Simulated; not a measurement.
C3H9O3Si, charge +1, singlet, geometry from GFN2-xTB (a state made from the parent by changing its charge); CAM-B3LYP/STO-3G.

The input:
Input:
```yaml
crystal:
  periodic: [false, false, false]
  atoms:
    - {symbol: C, position_ang: [-0.74134480, 2.70764954, -0.13138883]}
    - {symbol: O, position_ang: [0.08288275, 1.55676876, 0.03888895]}
    - {symbol: Si, position_ang: [-0.00018666, -0.00012972, -0.00036092]}
    - {symbol: O, position_ang: [1.27315413, -0.85519734, 0.28185957]}
    - {symbol: C, position_ang: [2.65468481, -0.70194695, 0.59916505]}
    - {symbol: O, position_ang: [-1.35521901, -0.70150624, -0.32290310]}
    - {symbol: C, position_ang: [-1.91367944, -2.00557167, -0.46569038]}
    - {symbol: H, position_ang: [-1.76008710, 2.43681533, -0.39725625]}
    - {symbol: H, position_ang: [-0.73429349, 3.26119541, 0.80686588]}
    - {symbol: H, position_ang: [-0.29799489, 3.31539997, -0.91936458]}
    - {symbol: H, position_ang: [2.92959563, 0.34476500, 0.70301109]}
    - {symbol: H, position_ang: [2.83785412, -1.23143511, 1.53348060]}
    - {symbol: H, position_ang: [3.23107694, -1.16218244, -0.20258873]}
    - {symbol: H, position_ang: [-2.69702564, -2.11386226, 0.28364450]}
    - {symbol: H, position_ang: [-2.34819599, -2.06926013, -1.46268203]}
    - {symbol: H, position_ang: [-1.16282244, -2.78092662, -0.33533620]}
basis:
  gaussian:
    orbitals: STO-3G
hamiltonian:
  xc: cam_b3lyp
total_charge: 1
```

Output, abridged:

```
Functional definition: CAM-B3LYP
656 factors; integrals over basis functions are off by at most 2.9e-5 eV
258 factors; integrals over basis functions are off by at most 3.0e-6 eV
mean field evaluation 1: about -17046.7768 eV, gradient 3.7e1 eV
mean field evaluation 2: about -17048.9639 eV, gradient 3.0e1 eV
mean field evaluation 4: about -17051.4050 eV, gradient 1.7e-1 eV
mean field evaluation 8: about -17051.3257 eV, gradient 9.4e-3 eV
mean field -17051.32568956 eV, -626.6246612878 hartree, gradient 1.4e-5 eV, S^2 0.000000; 0 other end points of the search recorded, 0 dependent functions left out
reference -17051.32582601 eV, -626.6246663021 hartree; 32, 32 occupied and 16, 16 virtual orbitals, 656 factors
Total energy: -17051.32582601 eV, -626.6246663021 hartree
```
